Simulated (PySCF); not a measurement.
**Finite-field polarisability of Se⁺ (selenium, charge +1)**

[Ar] 3d10 4s2 4p3, high-spin 4S determinant. Computed with PySCF 2.14 in dyall-av2z, with no relativity, point nucleus. Frozen: [Ar] 3d10. Energy changes in a uniform field (μhartree):

```csv
axis,F (au),HF,MP2,CCSD,CCSD(T)
x,0.0037,-101.285,-98.208,-97.717,-97.869
x,0.0074,-405.196,-392.892,-390.926,-391.535
```

Problem. Derive α along x at CCSD(T) from the two fields.

Solution. With ΔE = −αF²/2 − γF⁴/24, α = −(16 ΔE(F) − ΔE(2F))/(6F²) = 14.30 bohr³.

Problem. And the mean polarisability at each level?

Solution. HF 14.80, MP2 14.35, CCSD 14.27, CCSD(T) 14.30 bohr³.

A double-zeta set is small for polarisabilities.
